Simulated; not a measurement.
Values are calculated unless marked as measured or tabulated.
Coulomb parameter of the 5f shell of the plutonium ion Pu+ in the model configuration [Rn] 5f4.5 7s1 7p1.5, as a second difference U = [E(n + 0.5) + E(n - 0.5) - 2 E(n)] / (0.5)^2 with all orbitals relaxed. "Bare": the charge of the atom changes with n. "Screened": the 7p shell takes up the change at fixed total charge, which measures U(5f,5f) + U(7p,7p) - 2 U(5f,7p). Level of theory: scalar-relativistic Kohn-Sham, r2SCAN, spin-unpolarised, spherical densities, finite nucleus; meta-GGA in the generalised Kohn-Sham scheme; Fermi nuclear charge, rms radius 5.8948 fm (a radial shooting solver on a logarithmic mesh with Libxc functionals).

case                  configuration  E - E(n) (eV)
start          [Rn] 5f4.5 7s1 7p1.5          0.000
bare +0.5        [Rn] 5f5 7s1 7p1.5         -7.194
bare -0.5        [Rn] 5f4 7s1 7p1.5         10.286
screened +0.5      [Rn] 5f5 7s1 7p1         -4.459
screened -0.5      [Rn] 5f4 7s1 7p2          5.800

U(bare) = 12.369 eV, U(screened by 7p) = 5.367 eV, against the Slater integral F0(5f,5f) = 19.459 eV with frozen orbitals.

Time and hardware: 5 timed runs behind this took 0.15 to 0.16 s of wall time each (median 0.15 s), on one thread (processor not recorded).
